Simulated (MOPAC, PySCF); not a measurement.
(C6H5Sn)4Te6, neutral singlet in the gas phase. In the def2 sets core potentials replace the inner electrons of Sn, Te.

Z-matrix (Å, degrees):
```
Sn
C 1 2.1700
C 2 1.4071 1 121.07
H 3 1.1023 2 120.56 1 -0.17
C 3 1.4047 4 119.31 2 -179.96
H 5 1.1008 3 119.81 4 -0.12
C 5 1.4039 6 120.15 3 -180.00
H 7 1.1006 5 120.01 6 -0.05
C 7 1.4043 8 120.01 5 -179.96
H 9 1.1008 7 120.06 8 0.06
C 9 1.4047 10 119.81 7 179.98
H 11 1.1025 9 119.34 10 -0.01
Te 1 2.7658 2 106.06 3 8.70
Te 1 2.7752 2 103.58 3 130.25
Sn 14 2.7752 1 98.71 2 177.66
C 15 2.1700 14 103.57 1 177.65
C 16 1.4071 15 121.06 14 130.48
H 17 1.1023 16 120.56 15 -0.17
C 17 1.4047 18 119.31 16 -179.96
H 19 1.1008 17 119.81 18 -0.12
C 19 1.4039 20 120.15 17 -179.99
H 21 1.1006 19 120.01 20 -0.06
C 21 1.4043 22 120.01 19 -179.96
H 23 1.1008 21 120.06 22 0.07
C 23 1.4047 24 119.81 21 179.98
H 25 1.1025 23 119.33 24 -0.01
Te 15 2.7659 16 106.06 17 8.94
Sn 27 2.7827 15 98.41 16 -179.97
C 28 2.1701 27 102.36 15 179.68
C 29 1.4077 28 120.45 27 98.25
H 30 1.1024 29 120.57 28 0.58
C 30 1.4047 31 119.33 29 179.97
H 32 1.1008 30 119.81 31 0.11
C 32 1.4040 33 120.13 30 -179.99
H 34 1.1007 32 120.01 33 0.17
C 34 1.4042 35 120.01 32 179.92
H 36 1.1008 34 120.08 35 -0.18
C 36 1.4047 37 119.80 34 -179.97
H 38 1.1025 36 119.30 37 -0.02
Te 28 2.7670 29 105.40 30 -21.96
Te 28 2.7768 29 103.79 30 -143.24
Sn 41 2.7768 28 98.19 29 -178.04
C 42 2.1701 41 103.79 28 -178.01
C 43 1.4077 42 120.45 41 -143.19
H 44 1.1024 43 120.57 42 0.61
C 44 1.4047 45 119.33 43 179.96
H 46 1.1008 44 119.81 45 0.11
C 46 1.4040 47 120.12 44 -179.99
H 48 1.1007 46 120.01 47 0.16
C 48 1.4042 49 120.01 46 179.91
H 50 1.1008 48 120.08 49 -0.18
C 50 1.4047 51 119.80 48 -179.97
H 52 1.1025 50 119.30 51 -0.02
Te 42 2.7669 43 105.42 44 -21.91
```
Charge 0, multiplicity 1.

All levels are single points at this geometry (PBE-D3(BJ)/def2-SVP); Pople sets use spherical d functions. Orbital energies aren't observables, and empty levels follow the basis.

PBE-D3(BJ)/def2-SVP in PySCF gives gap (eV) = 2.03.

Task: Estimate the gap (eV) from each of these levels: CAM-B3LYP-D3(BJ)/def2-SVP in PySCF; AM1 in MOPAC; PM3 in MOPAC; PM6 in MOPAC; PM7 in MOPAC.

Result: 
```json
[
 {"level": "CAM-B3LYP-D3(BJ)/def2-SVP in PySCF", "gap (eV)": "5.62"},
 {"level": "AM1 in MOPAC", "gap (eV)": "3.45"},
 {"level": "PM3 in MOPAC", "gap (eV)": "5.50"},
 {"level": "PM6 in MOPAC", "gap (eV)": "6.17"},
 {"level": "PM7 in MOPAC", "gap (eV)": "7.58"}
]
```
